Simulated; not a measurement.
Reactions of ClGeH₇Si₂ (`Cl[SiH2][SiH2][GeH3]`).

Computed with an electronic-structure code on PBE0-D4/def2-TZVP structures; ΔE is electronic, products minus reactants. CCSD(T)/CBS is the MP2 limit (def2-TZVPP, def2-QZVPP) plus CCSD(T) − MP2 in def2-TZVPP, frozen cores. This one scheme is used for every species. DFT in def2-TZVPP. For Ge outer-core shells are correlated without core-valence functions, which leaves a few kJ/mol of doubt a bond. Scalar relativity is left out up to krypton. One conformer a species, not always the lowest.

```json
{"reaction": "`Cl[SiH2][SiH2][GeH3]` + `C[SiH](F)N[SiH3]` → `C[SiH](F)[GeH3]` + `[SiH3]N[SiH2][SiH2]Cl`", "CCSD/CBS(def2) (kcal/mol)": "11.4", "r2SCAN-D4 (kcal/mol)": "11.6", "CCSD(T)/CBS(def2) (kcal/mol)": "11.5"}
{"reaction": "`Cl[SiH2][SiH2][GeH3]` + `C[SiH2]O` → `C[SiH2][O][GeH3]` + `[SiH3][SiH2]Cl`", "CCSD/CBS(def2) (kcal/mol)": "-3.4", "r2SCAN-D4 (kcal/mol)": "-2.0", "CCSD(T)/CBS(def2) (kcal/mol)": "-2.8"}
{"reaction": "`Cl[SiH2][SiH2][GeH3]` + `CB(C)CCl` → `CB(C)[SiH2]Cl` + `ClC[SiH2][GeH3]`", "CCSD/CBS(def2) (kcal/mol)": "9.0", "r2SCAN-D4 (kcal/mol)": "10.0", "CCSD(T)/CBS(def2) (kcal/mol)": "9.3"}
{"reaction": "`Cl[SiH2][SiH2][GeH3]` + `OC(F)(F)F` → `O[C](F)(F)[GeH3]` + `F[SiH2][SiH2]Cl`", "CCSD/CBS(def2) (kcal/mol)": "-18.7", "r2SCAN-D4 (kcal/mol)": "-15.0", "CCSD(T)/CBS(def2) (kcal/mol)": "-18.4"}
{"reaction": "`Cl[SiH2][SiH2][GeH3]` + `[SiH3][SiH3]` → `[SiH3][SiH2][SiH2][GeH3]` + `[SiH3]Cl`", "CCSD/CBS(def2) (kcal/mol)": "-1.8", "r2SCAN-D4 (kcal/mol)": "-1.7", "CCSD(T)/CBS(def2) (kcal/mol)": "-1.9"}
{"reaction": "`Cl[SiH2][SiH2][GeH3]` + `C=C[SiH](Cl)Cl` → `C=C[SiH2][SiH2]Cl` + `Cl[SiH](Cl)[GeH3]`", "CCSD/CBS(def2) (kcal/mol)": "5.1", "r2SCAN-D4 (kcal/mol)": "5.2", "CCSD(T)/CBS(def2) (kcal/mol)": "5.2"}
{"reaction": "`Cl[SiH2][SiH2][GeH3]` + H–F → `F[SiH2][GeH3]` + `[SiH3]Cl`", "CCSD/CBS(def2) (kcal/mol)": "-27.4", "r2SCAN-D4 (kcal/mol)": "-26.4", "CCSD(T)/CBS(def2) (kcal/mol)": "-26.1"}
{"reaction": "`Cl[SiH2][SiH2][GeH3]` + H₂O → `O[SiH2][SiH2][GeH3]` + HCl", "CCSD/CBS(def2) (kcal/mol)": "3.5", "r2SCAN-D4 (kcal/mol)": "3.4", "CCSD(T)/CBS(def2) (kcal/mol)": "3.9"}
{"reaction": "`Cl[SiH2][SiH2][GeH3]` + SiH₄ → `[SiH3][SiH2][SiH2][GeH3]` + HCl", "CCSD/CBS(def2) (kcal/mol)": "20.4", "r2SCAN-D4 (kcal/mol)": "19.1", "CCSD(T)/CBS(def2) (kcal/mol)": "19.7"}
{"reaction": "`Cl[SiH2][SiH2][GeH3]` + `[SiH3][GeH2][GeH2][SiH2][GeH3]` → `[SiH3][GeH2][GeH2][SiH2][SiH2][GeH3]` + `Cl[SiH2][GeH3]`", "CCSD/CBS(def2) (kcal/mol)": "-0.3", "r2SCAN-D4 (kcal/mol)": "-0.4", "CCSD(T)/CBS(def2) (kcal/mol)": "-0.6"}
```

Largest T1 diagnostic: 0.013, for `[SiH3][SiH2][SiH2][GeH3]`.

Wall times of runs on species here (2 to 20 atoms): PBE0-D4/def2-TZVPP single point (28 runs), 0.15 to 10 s each on 2 to 8 threads, plus one NVIDIA H100 GPU for 2 of the runs; CCSD(T)/def2-QZVPP single point (7 runs), 0.75 to 24 s each on 2 threads, plus one NVIDIA H100 GPU for 2 of the runs; PBE0-D4/def2-TZVP relaxation (28 runs), 0.65 s to 1.7 min each on 2 to 8 threads, plus one NVIDIA H100 GPU for 2 of the runs; PBE0-D4/def2-TZVP vibrational analysis (18 runs), 0.8 s to 4 min each on 2 to 8 threads. They ran on various AMD EPYC, Arm Neoverse and Intel Xeon processors (where recorded). Some hosts and some GPUs were shared, and the program was a development build.
